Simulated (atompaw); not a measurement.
## u(r) = r·R(r): atom against pseudo-atom (curium (Cm))

Columns: radius, all-electron u(r) and pseudo u(r) of the 6d shell (level -7.83 eV) of curium in the configuration [Xe] 4f14 5d10 5f7 6s2 6p6 6d1 7s1 7p0; PBE, scalar-relativistic, PAW (atompaw) scheme, atompaw 4.2.0.5.

```json
{"r (bohr)": "0.115", "all-electron": "-0.0858", "pseudo": "0.0004"}
{"r (bohr)": "0.231", "all-electron": "0.1753", "pseudo": "0.0033"}
{"r (bohr)": "0.346", "all-electron": "0.0781", "pseudo": "0.0109"}
{"r (bohr)": "0.462", "all-electron": "-0.1419", "pseudo": "0.0253"}
{"r (bohr)": "0.577", "all-electron": "-0.2684", "pseudo": "0.0474"}
{"r (bohr)": "0.692", "all-electron": "-0.2719", "pseudo": "0.0781"}
{"r (bohr)": "0.808", "all-electron": "-0.1887", "pseudo": "0.1176"}
{"r (bohr)": "0.923", "all-electron": "-0.0643", "pseudo": "0.1645"}
{"r (bohr)": "1.038", "all-electron": "0.0709", "pseudo": "0.2178"}
{"r (bohr)": "1.154", "all-electron": "0.2003", "pseudo": "0.2761"}
{"r (bohr)": "1.269", "all-electron": "0.3130", "pseudo": "0.3360"}
{"r (bohr)": "1.385", "all-electron": "0.4078", "pseudo": "0.3961"}
{"r (bohr)": "1.500", "all-electron": "0.4831", "pseudo": "0.4528"}
{"r (bohr)": "1.615", "all-electron": "0.5411", "pseudo": "0.5045"}
{"r (bohr)": "1.731", "all-electron": "0.5843", "pseudo": "0.5497"}
{"r (bohr)": "1.846", "all-electron": "0.6140", "pseudo": "0.5861"}
{"r (bohr)": "1.962", "all-electron": "0.6331", "pseudo": "0.6137"}
{"r (bohr)": "2.077", "all-electron": "0.6431", "pseudo": "0.6317"}
{"r (bohr)": "2.192", "all-electron": "0.6458", "pseudo": "0.6409"}
{"r (bohr)": "2.308", "all-electron": "0.6428", "pseudo": "0.6421"}
{"r (bohr)": "2.423", "all-electron": "0.6352", "pseudo": "0.6366"}
{"r (bohr)": "2.538", "all-electron": "0.6240", "pseudo": "0.6258"}
{"r (bohr)": "2.654", "all-electron": "0.6099", "pseudo": "0.6112"}
{"r (bohr)": "2.769", "all-electron": "0.5938", "pseudo": "0.5944"}
{"r (bohr)": "2.885", "all-electron": "0.5759", "pseudo": "0.5761"}
{"r (bohr)": "3.000", "all-electron": "0.5571", "pseudo": "0.5571"}
```

(1) How many radial nodes do the two functions have?

(2) Is the pseudo-wave norm-conserving?

Results:

(1) The all-electron 6d function has n − l − 1 = 3; the pseudo-wave has 0, since the states of the same l below it are removed with the core.

(2) No, it belongs to a PAW set: the norm inside the radius is not constrained, and the difference is carried by the augmentation charge.

The atompaw run behind this took 12 s (wall time) on one thread (processor not recorded).
